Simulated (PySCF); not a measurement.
**Finite-field polarisability of I- (iodine, charge -1)**

[Xe], closed-shell 1S. Calculation: PySCF 2.14, in x2c-TZVPPall with one added diffuse shell each of s, p, d, f type (9s7p5d3f, 76 functions); scalar relativity by spin-free X2C-1e. Frozen: [Kr] 4d10. Energy changes in a uniform field (μhartree):

| axis | F (au) | HF | MP2 | CCSD | CCSD(T) |
| --- | --- | --- | --- | --- | --- |
| x | 0.0019 | -104.997 | -114.605 | -113.887 | -116.512 |
| x | 0.0038 | -420.197 | -458.693 | -455.825 | -466.352 |

**Question.** Derive α along x at CCSD(T) from the two fields.

**Answer.** With ΔE = −αF²/2 − γF⁴/24, α = −(16 ΔE(F) − ΔE(2F))/(6F²) = 64.54 bohr³.

**Question.** And the mean polarisability at each level?

**Answer.** HF 58.16, MP2 63.48, CCSD 63.08, CCSD(T) 64.54 bohr³.

The polarisability of an anion needs two sets of diffuse s and p functions; this basis lacks them, so these values show the method and not the converged property.
